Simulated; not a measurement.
**Molecular dynamics of C$_{2}$H$_{6}$BNa**

Input file:

```yaml
crystal:
  periodic: [false, false, false]
  atoms:
    - { symbol: C, position_ang: [-0.370225, 1.242698, -0.433384] }
    - { symbol: B, position_ang: [-0.212883, -0.315076, -0.13586] }
    - { symbol: C, position_ang: [1.058348, -0.893306, 0.369174] }
    - { symbol: Na, position_ang: [-2.145168, -1.895375, -0.541922] }
    - { symbol: H, position_ang: [0.597447, 1.782209, -0.385866] }
    - { symbol: H, position_ang: [-1.060135, 1.725781, 0.281167] }
    - { symbol: H, position_ang: [-0.796204, 1.438105, -1.432263] }
    - { symbol: H, position_ang: [1.199689, -1.945104, 0.649485] }
    - { symbol: H, position_ang: [-0.239278, -0.860136, 1.079967] }
    - { symbol: H, position_ang: [1.968408, -0.279806, 0.549493] }
basis:
  gaussian: { orbitals: def2-SVP }
hamiltonian:
  xc: r2scan
  dispersion: d4
md:
  timestep: 0.5
  n_steps: 200
  ensemble: nve
  temperature: 100.0
  initial_velocities: maxwell_boltzmann
  seed: 12548
```

Command:

```bash
$ dft run input.yaml --threads 2 --pin off --max-ram 3072MiB --backend cpu --events-out ev --progress --plain --runs-dir out
```

It starts at the highest image of a converged band. Of that band: Neighbouring images differ by up to 1.5 eV, so the band resolves the path poorly. A vibrational analysis at the climbing image gives one clearly imaginary mode, 1196i cm⁻¹: a first-order saddle point.

Output, in part (step lines, the closing report, with atoms numbered from 0):

```
md step     0: t =     0.00 fs  T =   100.0 K  F+E_penalty+E_count = -7255.74202766 eV  E_kin = 0.103408 eV  conserved = -7255.63861966 eV  (32 SCF iters)
[... lines left out ...]
Total energy: -7256.05332849 eV, -266.6550414923 hartree
Atom 0 at    -0.286658     1.189572    -0.510017 Å, force    -0.573246    -1.243700     1.120595 eV/Å
Atom 1 at    -0.274821    -0.328819    -0.037958 Å, force    -0.409320     0.932973    -1.190851 eV/Å
Atom 2 at     1.109063    -0.756740     0.526932 Å, force     1.839897    -0.577305     0.200996 eV/Å
Atom 3 at    -2.265653    -1.941783    -0.625207 Å, force     0.142758     0.177209     0.139879 eV/Å
Atom 4 at     0.675048     1.730687    -0.515891 Å, force    -0.112044     0.163577     0.257041 eV/Å
Atom 5 at    -0.904293     1.282807     0.443957 Å, force     0.667859     0.551383     0.387448 eV/Å
Atom 6 at    -1.029682     1.642622    -1.144516 Å, force    -0.362405     0.044966    -0.992828 eV/Å
Atom 7 at     1.340541    -1.822723     0.322148 Å, force    -0.233159    -0.004534     0.625985 eV/Å
Atom 8 at     1.469102    -0.492784     1.555196 Å, force    -0.820375    -0.401818    -0.159102 eV/Å
Atom 9 at     1.931316    -0.267985    -0.035977 Å, force    -0.139967     0.357249    -0.389164 eV/Å
Dipole moment:    -0.659853    -0.540871    -0.236076 e Å
```

The steps, from the saved trajectory:

```
time (fs)  T (K)  potential energy less start (eV)  conserved less start (meV/atom)
      0.0    100                             0.000                             0.00
      3.0     46                             0.057                             0.07
      6.0     51                             0.051                             0.03
      9.0     72                             0.030                             0.08
     12.0    208                            -0.112                             0.05
     15.0    425                            -0.336                             0.02
     18.0    613                            -0.531                            -0.02
     21.0    588                            -0.505                            -0.02
     24.0    509                            -0.423                             0.07
     27.0    642                            -0.562                            -0.07
     30.0    610                            -0.527                             0.00
     33.0    438                            -0.349                            -0.01
     36.0    273                            -0.178                             0.08
     39.0    390                            -0.300                             0.00
     42.0    511                            -0.426                            -0.07
     45.0    429                            -0.339                             0.05
     48.0    493                            -0.406                            -0.01
     51.0    582                            -0.499                             0.02
     54.0    587                            -0.504                            -0.06
     57.0    432                            -0.342                             0.07
     60.0    503                            -0.417                            -0.04
     63.0    509                            -0.422                             0.02
     66.0    485                            -0.399                            -0.05
     69.0    331                            -0.239                             0.05
     72.0    378                            -0.287                            -0.03
     75.0    414                            -0.324                             0.04
     78.0    514                            -0.428                            -0.02
     81.0    564                            -0.480                             0.01
     84.0    645                            -0.565                            -0.08
     87.0    530                            -0.445                            -0.01
     90.0    392                            -0.302                             0.02
     93.0    346                            -0.254                             0.03
     96.0    404                            -0.314                            -0.01
     99.0    434                            -0.346                            -0.08
```

All steps were run. The conserved energy stayed within 0.11 meV per atom of its start (net change -0.061 meV per atom), so the integration is sound. The system heated up, since it started high on the potential surface and ran downhill. A run of 0.1 ps of so small a system gives no equilibrium averages. The orbitals stay closed-shell, which can raise the energy where a bond breaks towards radicals; this wasn't checked here.

The step under study would form B2–H9 and break C3–H9. These pairs go: B2–H9 1.33 → 2.37 Å, C3–H9 1.48 → 1.12 Å. In the last frame they stand as before the step (other bonds may differ from the relaxed reactants and products). It ends as one piece, C2H6BNa. Pairs count as bonded within 1.25 times the sum of covalent radii (0.12 Å more for H–H).

Last frame:

```xyz
10
Properties=species:S:1:pos:R:3
C -0.287 1.190 -0.510
B -0.275 -0.329 -0.038
C 1.109 -0.757 0.527
Na -2.266 -1.942 -0.625
H 0.675 1.731 -0.516
H -0.904 1.283 0.444
H -1.030 1.643 -1.145
H 1.341 -1.823 0.322
H 1.469 -0.493 1.555
H 1.931 -0.268 -0.036
```

Time of the run: 9.7 min on 2 threads of Arm Neoverse V2 (shared host), peak memory 0.14 GiB.
